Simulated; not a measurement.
Reaction (ligand exchange at a Zn–N bond): `[F][Zn][N]([SiH3])[SiH3]` + HCl → `[F][Zn][Cl]` + `[SiH3]N[SiH3]`

Program: an electronic-structure code. Geometries: PBE0-D4/def2-TZVP. ΔE: electronic, gas phase. CCSD(T)/CBS adds triple-zeta CCSD(T) − MP2 to the extrapolated MP2 energy (def2 sets, frozen cores). This one scheme is used for every species. DFT in def2-TZVPP. Scalar relativity is left out up to krypton. One conformer a species, not always the lowest.

`[F][Zn][N]([SiH3])[SiH3]`:

```xyz
11

F     1.627    3.366    0.611
Zn    0.880    1.819    0.330
N     0.101    0.209    0.038
Si   -0.591   -0.096   -1.515
Si    0.090   -0.941    1.327
H     0.055   -1.257   -2.188
H    -2.050   -0.379   -1.422
H    -0.394    1.115   -2.361
H     0.771   -0.332    2.504
H     0.807   -2.192    0.956
H    -1.297   -1.314    1.720
```

HCl:

```xyz
2

Cl    0.519   -0.009    0.374
H    -0.519    0.009   -0.374
```

`[F][Zn][Cl]`:

```xyz
3

F    -0.095   -1.846    0.096
Zn   -0.006   -0.111    0.006
Cl    0.101    1.957   -0.102
```

`[SiH3]N[SiH3]`:

Cartesian coordinates in Å:
```
Si -1.364 -0.558 0.516
N 0.118 -0.502 -0.367
Si 1.319 0.736 -0.393
H -1.581 0.787 1.103
H -1.338 -1.566 1.613
H -2.502 -0.910 -0.376
H 0.338 -1.332 -0.900
H 0.757 1.914 0.312
H 1.673 1.106 -1.791
H 2.580 0.324 0.284
```

CCSD(T)/CBS gives -89.5 kJ/mol.

Question: Another level gave -91.9 kJ/mol. Which?
A. BHLYP-D4/def2-TZVPP
B. BHLYP/def2-TZVPP
C. LDA (SPW92)/def2-TZVPP
D. revPBE/def2-TZVPP

Answer: D. revPBE -91.9, BHLYP-D4 -97.0, LDA (SPW92) -79.8, BHLYP -105.3 kJ/mol.

Largest T1 diagnostic among the species: 0.016.

From r2SCAN to r2SCAN0 (25 % exact exchange), in def2-TZVPP and without D4, ΔE moves by −6.1 kJ/mol. The D4 term adds +8.3 kJ/mol with B3LYP and +4.6 kJ/mol with PBE0; it sums over pairs of atoms, weighted by their polarisabilities, and B3LYP, whose exchange is more repulsive, gets the larger term.

CCSD(T)/CBS has its own doubt, a few kJ/mol, so smaller differences from it don't rank the levels.

B3LYP here is the variant with VWN-RPA as its local correlation; programs differ in this.

Wall-clock times of runs on species here (2 to 11 atoms): PBE0-D4/def2-TZVPP single point (4 runs), 0.2 to 4.3 s each on 2 to 4 threads; BHLYP-D4/def2-TZVPP single point (4 runs), 0.25 to 6 s each on 2 to 4 threads; CCSD(T)/def2-TZVPP single point (2 runs), 0.25 to 13 s each on 2 threads, plus one NVIDIA H100 GPU for one of the runs; PBE0-D4/def2-TZVP relaxation (4 runs), 0.65 to 63 s each on 2 to 4 threads; PBE0-D4/def2-TZVP vibrational analysis (4 runs), 1.5 s to 2.8 min each on 2 to 4 threads. They ran on Arm Neoverse V1 or Intel Xeon 6975P-C (where recorded). Some hosts and some GPUs were shared, and the program was a development build.
